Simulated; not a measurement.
```yaml
crystal:
  periodic: [true, true, true]
  atoms:
    - {symbol: B, position_ang: [-0.251525, -0.255275, 1.086292]}
    - {symbol: C, position_ang: [1.205365, 0.378981, 0.939732]}
    - {symbol: N, position_ang: [2.079881, 1.167397, 0.573848]}
    - {symbol: Ge, position_ang: [-0.758772, -0.783262, -0.753725]}
    - {symbol: S, position_ang: [0.082550, 0.574586, -2.450577]}
    - {symbol: H, position_ang: [-0.442497, -0.966475, 1.933625]}
    - {symbol: H, position_ang: [-1.203531, 1.061420, 1.272330]}
    - {symbol: H, position_ang: [2.660532, 1.144777, 0.183386]}
    - {symbol: H, position_ang: [-2.092221, -1.316922, -0.926362]}
    - {symbol: H, position_ang: [0.184887, -2.430828, -1.274047]}
    - {symbol: H, position_ang: [-1.182816, 1.438462, -1.888307]}
basis:
  gaussian: {orbitals: aug-cc-pVDZ}
hamiltonian: {xc: {name: B3LYP}, dispersion: d4}
accuracy: high
output: {forces: true}
```

```sh
$ dft run in.yaml --threads 4 --pin off --events-out ev --progress --plain --max-ram 10444MiB
```

Problem. How does the program answer? (An estimate is asked.)

Solution. Computed: The program refused the input.
```
Error: YAML parse error: error: line 2 column 3: crystal: missing field `lattice` (a structure is typed as `lattice` and `atoms`, a molecule's as `atoms` in Å alone, or read from a run's directory, `checkpoint`)
 --> <input>:2:3
1 | crystal:
2 |   periodic: [true, true, true]
3 |   atoms:
4 |     - {symbol: B, position_ang: [-0.251525, -0.255275, 1.086292]}
```

B3LYP here is the variant with VWN-RPA as its local correlation; programs differ in this.
